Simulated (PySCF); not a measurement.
Simulated C 1s region for `CB(CC(=C)C)C`, binding energy against the vacuum level.

Every computed line was given a Gaussian of 1.0 eV full width at half maximum and an area set by the number of equivalent atoms; the highest printed point is 100. Computed, not measured: PySCF, delta-SCF UKS SCAN, pcX-2 on the ionised atom, pcseg-1 elsewhere, spin-free X2C.

```tsv
binding energy (eV)	intensity
288.0	0
288.1	0
288.2	0
288.3	1
288.4	1
288.5	3
288.6	4
288.7	7
288.8	11
288.9	16
289.0	23
289.1	32
289.2	42
289.3	53
289.4	64
289.5	75
289.6	85
289.7	93
289.8	98
289.9	100
290.0	99
290.1	95
290.2	90
290.3	82
290.4	74
290.5	65
290.6	55
290.7	46
290.8	37
290.9	29
291.0	22
291.1	16
291.2	11
291.3	7
291.4	5
291.5	3
291.6	2
291.7	1
291.8	0
291.9	0
292.0	0
```

Q: Count the maxima, the lines and the sites behind this envelope.

A: The curve has 1 maximum (at 289.9 eV). Under it lie 5 lines from 5 inequivalent carbon sites. At this width some lines have no maximum of their own.

Q: Decompose the envelope and assign each component. Numbering: `[CH2:1]=[C:2]([CH3:3])[CH2:4][B:5]([CH3:6])[CH3:7]`.

A: 
```json
{"position (eV)": "289.42", "relative area": "1", "line": "C 1s", "atoms": "C1", "environment": "terminal =CH2 carbon"}
{"position (eV)": "289.82", "relative area": "2", "line": "C 1s", "atoms": "C6/C7", "environment": "sp3 carbon bound to boron"}
{"position (eV)": "289.90", "relative area": "1", "line": "C 1s", "atoms": "C4", "environment": "sp3 carbon bound to boron"}
{"position (eV)": "290.30", "relative area": "1", "line": "C 1s", "atoms": "C2", "environment": "fully substituted alkene carbon"}
{"position (eV)": "290.59", "relative area": "1", "line": "C 1s", "atoms": "C3", "environment": "allylic carbon"}
```

The listed C 1s values span 1.17 eV, from C1 (bonded to C (double bond) and 2 H) to C3 (bonded to C and 3 H).

Shake-up satellites, vibrational structure and lifetime widths aren't simulated. One atom of each set of topologically equivalent atoms was ionised and stands for the set; in this conformer not all members are related by symmetry, and their own values weren't computed. Spin contamination (⟨S²⟩ against 0.75 for a pure doublet) is marked for C 1s of C2 (0.87), which makes this value less certain. Isolated species at its PBE0-D3(BJ)/def2-SVP geometry (one conformer only).

Hardware: one thread, x86-64 server, on a shared host. Cost: 2.0 min wall.

Shape of the structure used: `[CH2:1]=[C:2]([CH3:3])[CH2:4][B:5]([CH3:6])[CH3:7]`: C1–C2–C4–B5 96°, C2–C4–B5–C6 -14°.
